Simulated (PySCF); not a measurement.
Calculation: PySCF with B3LYP-D3(BJ)/def2-TZVP. Isolated molecules, 0 K electronic values unless said otherwise. B3LYP has the VWN-RPA correlation part, as in Gaussian. Delta-SCF ions had no search for a lower state. 

Reference species (SMILES): `C1=CC1(C)C` (neutral, multiplicity 1).

The vertical ionisation energy (Delta-SCF) is 9.32 eV and the dipole moment is 0.32 D. The HOMO–LUMO gap is 6.87 eV.

Changed species: `C=C1CCC1`.

Q: What does the change do to the vertical ionisation energy (Delta-SCF), dipole moment and HOMO–LUMO gap?

A: the vertical ionisation energy (Delta-SCF) decreases by 0.17 eV, to 9.15 eV; the dipole moment increases by 0.24 D, to 0.56 D; the HOMO–LUMO gap drops by 0.09 eV, to 6.78 eV.
